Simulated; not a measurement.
Reactions of C$_{2}$H$_{8}$Sn (`[CH3][SnH2][CH3]`).

Isolated molecules relaxed with PBE0-D4/def2-TZVP; ΔE leaves out vibrations. CCSD(T)/CBS adds triple-zeta CCSD(T) − MP2 to the extrapolated MP2 energy (def2 sets, frozen cores). This one scheme is used for every species. DFT in def2-TZVPP. B3LYP here is the variant with VWN-RPA as its local correlation; programs differ in this. Triplets are unrestricted, without spin–orbit coupling. def2 core potentials past Kr. For Sn outer-core shells are correlated without core-valence functions, which leaves a few kJ/mol of doubt a bond. One conformer a species, not always the lowest.

```json
{"reaction": "`[CH3][SnH2][CH3]` → `[CH3][Sn][CH3]` + H₂", "ωB97M-V (kJ/mol)": "92", "CCSD/CBS(def2) (kJ/mol)": "92", "B3LYP-D4 (kJ/mol)": "72", "CCSD(T)/CBS(def2) (kJ/mol)": "91"}
{"reaction": "`[CH3][SnH2][CH3]` + `C=N` → `C=[N][SnH2][CH3]` + CH₄", "ωB97M-V (kJ/mol)": "-17", "CCSD/CBS(def2) (kJ/mol)": "-16", "B3LYP-D4 (kJ/mol)": "-24", "CCSD(T)/CBS(def2) (kJ/mol)": "-18"}
{"reaction": "`[CH3][SnH2][CH3]` + `[CH2]1[NH][AlH]1` → `C[N]1[CH2][AlH]1` + `[CH3][SnH3]`", "ωB97M-V (kJ/mol)": "42", "CCSD/CBS(def2) (kJ/mol)": "50", "B3LYP-D4 (kJ/mol)": "37", "CCSD(T)/CBS(def2) (kJ/mol)": "50"}
{"reaction": "`[CH3][SnH2][CH3]` + H₂ → `[CH3][SnH3]` + CH₄", "ωB97M-V (kJ/mol)": "-46", "CCSD/CBS(def2) (kJ/mol)": "-42", "B3LYP-D4 (kJ/mol)": "-47", "CCSD(T)/CBS(def2) (kJ/mol)": "-37"}
{"reaction": "`[CH3][SnH2][CH3]` + `NC(=O)[SiH2]Cl` → `CNC(=O)[SiH2]Cl` + `[CH3][SnH3]`", "ωB97M-V (kJ/mol)": "43", "CCSD/CBS(def2) (kJ/mol)": "49", "B3LYP-D4 (kJ/mol)": "40", "CCSD(T)/CBS(def2) (kJ/mol)": "49"}
{"reaction": "`[CH3][SnH2][CH3]` + `N=C=O` → `[CH3][SnH2][N]=C=O` + CH₄", "ωB97M-V (kJ/mol)": "-78", "CCSD/CBS(def2) (kJ/mol)": "-81", "B3LYP-D4 (kJ/mol)": "-81", "CCSD(T)/CBS(def2) (kJ/mol)": "-79"}
{"reaction": "`[CH3][SnH2][CH3]` → `[CH3][SnH3]` + `[CH2]` (triplet)", "ωB97M-V (kJ/mol)": "461", "CCSD/CBS(def2) (kJ/mol)": "454", "B3LYP-D4 (kJ/mol)": "451", "CCSD(T)/CBS(def2) (kJ/mol)": "466"}
{"reaction": "`[CH3][SnH2][CH3]` + H–F → `[CH3][SnH2][F]` + CH₄", "ωB97M-V (kJ/mol)": "-90", "CCSD/CBS(def2) (kJ/mol)": "-83", "B3LYP-D4 (kJ/mol)": "-96", "CCSD(T)/CBS(def2) (kJ/mol)": "-81"}
{"reaction": "`[CH3][SnH2][CH3]` + `C[SiH](O)O` → `CO[SiH](C)O` + `[CH3][SnH3]`", "ωB97M-V (kJ/mol)": "79", "CCSD/CBS(def2) (kJ/mol)": "87", "B3LYP-D4 (kJ/mol)": "74", "CCSD(T)/CBS(def2) (kJ/mol)": "89"}
{"reaction": "`[CH3][SnH2][CH3]` + `C[SiH](C)C#N` → `[CH3][SnH2][C]#N` + `C[SiH](C)C`", "ωB97M-V (kJ/mol)": "-2", "CCSD/CBS(def2) (kJ/mol)": "1", "B3LYP-D4 (kJ/mol)": "2", "CCSD(T)/CBS(def2) (kJ/mol)": "1"}
```

Largest T1 diagnostic: 0.018, for `N=C=O`.

Wall-clock times of runs on species here (2 to 14 atoms): PBE0-D4/def2-TZVPP single point (21 runs), 0.05 to 13 s each on 2 to 4 threads, plus one NVIDIA H100 GPU for 2 of the runs; B97M-V/def2-TZVPP single point (17 runs), 0.15 to 15 s each on 2 to 4 threads; CCSD(T)/def2-TZVPP single point (21 runs), 0.1 s to 3.9 min each on 2 to 4 threads, plus one NVIDIA H100 GPU for 3 of the runs; PBE0-D4/def2-TZVP vibrational analysis (17 runs), 0.15 s to 4.1 min each on 2 to 4 threads, plus one NVIDIA H100 GPU for one of the runs. They ran on various AMD EPYC, Arm Neoverse and Intel Xeon processors (where recorded). Some hosts and some GPUs were shared with other jobs. The program was a development build.
